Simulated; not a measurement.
The numbers below are computed, except where a source is named.
Db2+, configuration [Rn] 5f14 6d2 7s1 (the NIST ground configuration).

Level of theory: Dirac Kohn-Sham, PBE, spin-unpolarised, spherical densities, point nucleus; open shells fill j = l - 1/2 first (a radial shooting solver on a logarithmic mesh with Libxc functionals).

Energy parts (eV):
total: -1082800.62
kinetic: 1466865.65
electron-nucleus: -2925188.46
Hartree: 392339.80
exchange-correlation: -16817.61

Orbitals (lengths in bohr, moments of r in powers of bohr):
orbital  occ.  eigenvalue (eV)      <r>
1s1/2       2        -161831.8  0.01100
2s1/2       2        -31898.12  0.04529
2p1/2       2        -30849.64  0.03589
2p3/2       4        -23256.11  0.04810
3s1/2       2        -8389.644   0.1191
3p1/2       2        -7920.564   0.1111
3p3/2       4        -6111.003   0.1328
3d3/2       4        -5423.512   0.1136
3d5/2       6        -5091.723   0.1197
4s1/2       2        -2312.203   0.2564
4p1/2       2        -2094.488   0.2530
4p3/2       4        -1592.596   0.2937
4d3/2       4        -1265.017   0.2862
4d5/2       6        -1179.148   0.2974
4f5/2       6        -747.7444   0.2782
4f7/2       8        -723.2241   0.2835
5s1/2       2        -566.8915   0.5151
5p1/2       2        -474.9419   0.5283
5p3/2       4        -339.3389   0.6120
5d3/2       4        -208.8040   0.6599
5d5/2       6        -189.1265   0.6873
5f5/2       6         -41.8490   0.8874
5f7/2       8         -38.5161   0.9136
6s1/2       2        -100.7048    1.110
6p1/2       2         -71.7227    1.218
6p3/2       4         -48.8613    1.479
6d3/2       2         -19.2338    2.106
6d5/2       0         -17.7613    2.236
7s1/2       1         -20.5166    2.771

The highest occupied level is 6d3/2 at -19.234 eV. For comparison, the ionisation energy in NIST's Atomic Spectra Database is 23 eV (theoretical). In exact Kohn-Sham theory the highest level is minus the ionisation energy, but local and semilocal functionals leave it too shallow, through self-interaction and a potential that decays too fast; potentials with the right tail come closer. The density falls to 0.001 e/bohr^3 at r = 4.09 bohr.

Beside tabulated values, note that spin-unpolarised runs miss the spin-polarisation part of the exchange energy of open shells.

Run time: the run behind this took 0.26 s of wall time on one thread (processor not recorded).
